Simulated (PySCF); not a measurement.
**Electron correlation in Cr⁻ (chromium, charge -1)**

[Ar] 3d5 4s2, high-spin 6S determinant. All numbers are calculated (PySCF 2.14, no relativity, point nucleus, in dyall-av2z (16s12p7d2f, 101 functions)). Frozen: [Ar]; 7 electrons correlated; the 25 highest virtual orbitals of each spin left out.

```tsv
level	correlation energy (mhartree)
CCSD	-119.39
(T)	-6.47
CCSD(T)	-125.86
```

Diagnostics: T1 = 0.12, D1 = 0.4500, largest double amplitude 0.122.

**Question.** Is a single reference adequate?

**Answer.** Not fully. T1 exceeds 0.03, a sign that the reference determinant is poor.
